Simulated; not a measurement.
Reactions of CH₇BSSi₂ (`[SiH3][SiH2]BC=S`).

Calculated with an electronic-structure code (gas phase, PBE0-D4/def2-TZVP geometries, no zero-point term in ΔE). CBS: MP2 limit from def2 TZ/QZ plus the TZ coupled-cluster correction, frozen cores. This one scheme is used for every species. Functionals use def2-TZVPP. For Ge, Se outer-core shells are correlated without core-valence functions, which leaves a few kJ/mol of doubt a bond. Scalar relativity is left out up to krypton. Each species was taken in one conformer, which may not be the lowest. Close contacts that the SMILES don't draw, and that count in the energies: S···B 2.18 Å in `[SiH3][SiH2]BC=S`; S···B 2.17 Å in `BC=S`.

```
                                                                    reaction  CCSD(T)/CBS(def2) (kcal/mol)
                      `[SiH3][SiH2]BC=S` + CH₃OH → `COB[SiH2][SiH3]` + `C=S`                             ?
     `[SiH3][SiH2]BC=S` + `C[SiH](O)Cl` → `C[SiH](Cl)OC=S` + `B[SiH2][SiH3]`                          18.7
     `[SiH3][SiH2]BC=S` + `BN[SiH2]Cl` → `BN([SiH2][SiH3])[SiH2]Cl` + `BC=S`                          -8.6
                `[SiH3][SiH2]BC=S` + `B[SeH]` → `B[Se][SiH2][SiH3]` + `BC=S`                         -13.6
                           `[SiH3][SiH2]BC=S` + H₂ → `B[SiH2][SiH3]` + `C=S`                             ?
                               `[SiH3][SiH2]BC=S` + CH₄ → `CBC=S` + disilane                           1.7
        `[SiH3][SiH2]BC=S` + `[SH][GeH3]` → `[SiH3][SiH2][S][GeH3]` + `BC=S`                         -14.8
`[SiH3][SiH2]BC=S` + `[CH3][AlH][OH]` → `[CH3][AlH][O][SiH2][SiH3]` + `BC=S`                         -23.4
                         `[SiH3][SiH2]BC=S` + NH₃ → `NB[SiH2][SiH3]` + `C=S`                         -24.2
                  `[SiH3][SiH2]BC=S` + ethylene → `C=CB[SiH2][SiH3]` + `C=S`                             ?
```

(1) Fill in the missing values. (Estimate.)

Largest T1 diagnostic: 0.021, for `BC=S`.

Results:

(1) The calculation gave: `[SiH3][SiH2]BC=S` + CH₃OH → `COB[SiH2][SiH3]` + `C=S`: -24.9 kcal/mol; `[SiH3][SiH2]BC=S` + H₂ → `B[SiH2][SiH3]` + `C=S`: +6.4 kcal/mol; `[SiH3][SiH2]BC=S` + ethylene → `C=CB[SiH2][SiH3]` + `C=S`: +3.6 kcal/mol.

Wall-clock times of runs on species here (2 to 15 atoms): PBE0-D4/def2-TZVPP single point (24 runs), 0.05 to 6.5 s each on 2 to 4 threads, plus one NVIDIA H100 GPU for one of the runs; PBE0-D4/def2-TZVP relaxation (24 runs), 0.15 s to 2.1 min each on 2 to 4 threads, plus one NVIDIA H100 GPU for one of the runs; PBE0-D4/def2-TZVP vibrational analysis (16 runs), 0.15 s to 2.5 min each on 2 to 4 threads; CCSD(T)/def2-TZVPP single point (24 runs), 0.1 s to 18 min each on 2 to 4 threads, plus one NVIDIA H100 GPU for one of the runs. They ran on various AMD EPYC, Arm Neoverse and Intel Xeon processors (where recorded). Some hosts and some GPUs were shared, and the program was a development build.
